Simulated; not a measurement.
Values are calculated unless marked as measured or tabulated.
Trend from Sc3+ to Lr3+: ionisation energy by Delta-SCF between NIST ground configurations, and size. Level of theory: scalar-relativistic Kohn-Sham, PBEsol, spin-polarised, spherical densities, finite nucleus; open shells are filled with parallel spins first (spin-orbit coupling, left out, can overturn this in heavy ions); Fermi nuclear charge, rms radius of each element as measured or else 0.836 A^(1/3) + 0.57 fm (a radial shooting solver on a logarithmic mesh with Libxc functionals).

species  configuration  IE (eV)  NIST (eV)       kind  outermost  <r> outermost (bohr)  r at 0.001 e/bohr^3 (bohr)
Sc3+              [Ar]   73.422     73.489       exp.         3p                  1.13                        2.73
Lu3+         [Xe] 4f14   46.558      45.25  semi-emp.         5p                  1.37                        3.05
Lr3+         [Rn] 5f14   46.177       43.6  semi-emp.         6p                  1.48                        3.21

Reference values: NIST Atomic Spectra Database (exp. = measured, semi-emp. = semi-empirical, theory = theoretical value adopted there). Open shells are spherical and high-spin; term and fine-structure splittings are not resolved. Spin-orbit splitting is averaged out at the scalar-relativistic level.

Run times: 6 timed runs behind this took 0.13 to 0.45 s of wall time each (median 0.32 s), on one thread (processor not recorded).
